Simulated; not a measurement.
Exchange energies: the exact (Fock) value of the Kohn-Sham orbitals and density-functional approximations, as 100 (|E| - |E exact|)/|E exact|, negative where the magnitude is too small. Species: In+ [Kr] 4d10 5s2; Kr [Kr]; Bh [Rn] 5f14 6d5 7s2; H 1s1. Calculated with a radial shooting solver on a logarithmic mesh with Libxc functionals: non-relativistic Kohn-Sham, exchange-only PBE, spin-polarised, spherical densities, point nucleus. Every spin shell is full or empty, so the densities are truly spherical. Functionals are evaluated on that one density, not self-consistently.

| functional | In+ | Kr | Bh | H |
|---|---|---|---|---|
| exact (hartree) | -153.496 | -93.7084 | -552.998 | -0.305509 |
| LDA | -4.87 | -5.51 | -3.33 | -13.98 |
| B88 | +0.05 | +0.08 | +0.05 | -0.37 |
| PBE | -0.40 | -0.40 | -0.33 | -1.54 |
| revPBE | -0.26 | -0.21 | -0.27 | -0.06 |
| RPBE | -0.21 | -0.14 | -0.24 | +0.18 |
| PW91 | +0.02 | +0.04 | +0.03 | -1.23 |
| OPTX | +1.23 | +0.89 | +2.23 | -0.17 |
| SOGGA | -2.27 | -2.52 | -1.60 | -6.12 |
| Tao-Mo | -0.78 | -0.65 | -0.83 | +0.39 |

Run times: 4 timed runs behind this took 0.04 to 0.29 s of wall time each, on one thread (processor not recorded).
